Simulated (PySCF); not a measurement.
F2GaH4NO, neutral, multiplicity 1.

```xyz
9

Ga     0.0057    -0.1918     0.0000
F      0.9342    -0.4695    -1.4751
F      0.9342    -0.4695     1.4751
O     -1.7617    -0.4757     0.0000
H     -2.0332    -1.3975     0.0000
N     -0.0795     1.8555     0.0000
H      0.3766     2.2362     0.8298
H      0.3766     2.2362    -0.8298
H     -1.0606     2.1391     0.0000
```

Coordinates come from a PBE0-D3(BJ)/def2-SVP optimisation. The structure was generated by enumeration; whether it is a known compound was not checked. The values are those of a single conformer.

Calculation: PySCF with PBE/pcSseg-1. Non-relativistic, no solvent.

Task: Give the absolute GIAO shielding of each atom: isotropic value and principal components (ppm). (An estimate is asked for; the answer gives what the named calculation found.)

Result: 
```csv
atom,σ(iso),σ11,σ22,σ33,span
Ga1,1516.5,1318.0,1561.0,1670.6,352.6
F2,351.5,303.1,328.4,423.2,120.1
F3,351.5,303.1,328.4,423.2,120.1
O4,314.7,296.3,313.6,334.3,38.1
H5,30.8,21.7,24.6,46.2,24.5
N6,229.5,227.7,229.7,231.0,3.3
H7,29.4,22.9,25.8,39.4,16.5
H8,29.4,22.9,25.8,39.4,16.5
H9,29.1,22.0,26.5,38.8,16.8
```
